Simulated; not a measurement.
# Molecular dynamics of FH$_{3}$O$_{3}$Si

input.yaml

```yaml
crystal:
  periodic: [false, false, false]
  atoms:
    - { symbol: Si, position_ang: [-0.129943, -0.190559, -0.066549] }
    - { symbol: F, position_ang: [-0.022797, 0.041047, 1.536831] }
    - { symbol: O, position_ang: [1.336009, -0.65836, -0.630804] }
    - { symbol: H, position_ang: [2.07766, -0.053767, -0.512531] }
    - { symbol: O, position_ang: [-0.58558, 1.21582, -0.774038] }
    - { symbol: H, position_ang: [-1.439938, 1.587643, -0.526751] }
    - { symbol: O, position_ang: [-1.244971, -1.355463, -0.359787] }
    - { symbol: H, position_ang: [-1.083239, -2.234862, 0.000428] }
basis:
  gaussian: { orbitals: def2-SVP }
hamiltonian:
  xc: b3lyp
  dispersion: d4
md:
  timestep: 0.5
  n_steps: 150
  ensemble: nvt_langevin
  temperature: 3000.0
  initial_velocities: maxwell_boltzmann
  seed: 195126
  friction: 0.02
```

Launched with:

```bash
$ dft run input.yaml --threads 1 --pin off --max-ram 2048MiB --backend cpu --events-out ev --progress --plain --runs-dir out
```

It starts from a relaxed structure.

Output, in part (step lines, the closing report, with atoms numbered from 0):

```
md step     0: t =     0.00 fs  T =  2625.0 K  F+E_penalty+E_count = -16781.19117382 eV  E_kin = 2.714460 eV  (24 SCF iters)
[... lines left out ...]
Total energy: -16779.21942805 eV, -616.6249406173 hartree
Atom 0 at    -0.262137     0.059845    -0.171328 Å, force    -4.980999    -1.544352     2.926543 eV/Å
Atom 1 at    -0.492804     0.542700     1.435035 Å, force     0.526328    -0.610696    -1.884558 eV/Å
Atom 2 at     1.216615     0.302710    -0.677098 Å, force    -0.150333     3.859075     0.463426 eV/Å
Atom 3 at     1.545631    -0.509968    -0.725426 Å, force     3.873309    -5.711588    -0.674921 eV/Å
Atom 4 at    -1.040178     0.995749    -1.182285 Å, force    -2.993916     5.198517    -0.466624 eV/Å
Atom 5 at    -1.322032     1.974797    -0.948233 Å, force     0.960705    -3.148266    -0.739636 eV/Å
Atom 6 at    -1.196443    -1.463099    -0.333255 Å, force    -1.010250     2.521740     2.145047 eV/Å
Atom 7 at    -2.160864    -1.279639     0.142007 Å, force     3.775157    -0.564430    -1.769279 eV/Å
Dipole moment:    -0.038078     0.080164     0.038008 e Å
```

The steps, from the saved trajectory:

```
time (fs)  T (K)  potential energy less start (eV)
        0   2625                             0.000
      2.5   2152                             0.591
        5   1689                             0.986
      7.5   1731                             0.985
       10   1259                             1.401
     12.5   1628                             0.863
       15   1129                             1.523
     17.5   2101                             0.946
       20   1412                             1.410
     22.5   1700                             1.390
       25   2104                             1.441
     27.5   2489                             1.130
       30   2477                             1.189
     32.5   2147                             1.616
       35   2349                             1.431
     37.5   2455                             1.707
       40   2869                             1.122
     42.5   2158                             1.785
       45   2850                             1.103
     47.5   2721                             1.341
       50   2806                             1.719
     52.5   2279                             1.820
       55   3003                             1.327
     57.5   2635                             2.103
       60   2303                             2.412
     62.5   2331                             2.678
       65   2998                             2.205
     67.5   3275                             1.783
       70   3638                             2.008
     72.5   3635                             2.056
       75   3596                             1.972
```

All steps were run. A run of 0.075 ps of so small a system gives no equilibrium averages.

The same pairs are bonded in the first frame and the last. Pairs count as bonded within 1.25 times the sum of covalent radii (0.12 Å more for H–H).

Last frame:

```xyz
8
Properties=species:S:1:pos:R:3
Si -0.262 0.060 -0.171
F -0.493 0.543 1.435
O 1.217 0.303 -0.677
H 1.546 -0.510 -0.725
O -1.040 0.996 -1.182
H -1.322 1.975 -0.948
O -1.196 -1.463 -0.333
H -2.161 -1.280 0.142
```

The run took 7.4 min on 1 thread of Arm Neoverse V1, on a shared host, peak memory 0.17 GiB.
